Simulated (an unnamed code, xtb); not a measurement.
One start relaxed at several levels (xtb for GFN2-xTB, else the unnamed code in def2-TZVP with def2 ECPs; correlated levels with the program's default frozen cores; the unnamed code runs unrestricted): [hydrogen telluride]+ (intended: bonds Te1–H2, Te1–H3), every atom displaced at random, sigma 0.10 A.

```xyz
3

Te    -0.7226     0.0719     0.1220
H      0.3620    -0.8763     0.7416
H      0.3606     0.8045    -0.8637
```
Charge +1, spin multiplicity 2.

Bonds are judged by distance (1.2 times the sum of covalent radii, 1.32 for bridging hydrogen, 1.5 where pieces are held stiffly; atoms across a flat four-ring of two O, N, S or halogen bridges, and doubly bridged s-block atoms, are not joined).

The multiplicity alone is fixed; the levels may sit in different spatial states.

```csv
level,first stationary point,lowering from it (kcal/mol),final structure,point group,Te–H bonds (Å),lowest mode (cm⁻¹),"rough cost (core-s, shared machine)"
GFN2-xTB,minimum,0.0,same bonds,C2v,1.646,768,-
HF,minimum,0.0,same bonds,C2v,1.648,977,10
MP2,minimum,0.0,same bonds,C2v,1.650,912,20
CCSD(T),minimum,0.0,same bonds,C2v,(withheld),(withheld),200
```

Q: Estimate the withheld CCSD(T) entries.

A: 
- CCSD(T), Te–H bonds (Å): 1.662
- CCSD(T), lowest mode (cm⁻¹): 893

Spin–orbit coupling is left out, which matters for heavy atoms.
GFN2-xTB: This xTB method has no spin polarisation; the multiplicity only sets the occupations.
HF: At the end point <S²> = 0.77.
MP2, CCSD(T): At the end point <S²> of the reference = 0.77.
CCSD(T): Frozen orbitals beyond the core potentials: 4.
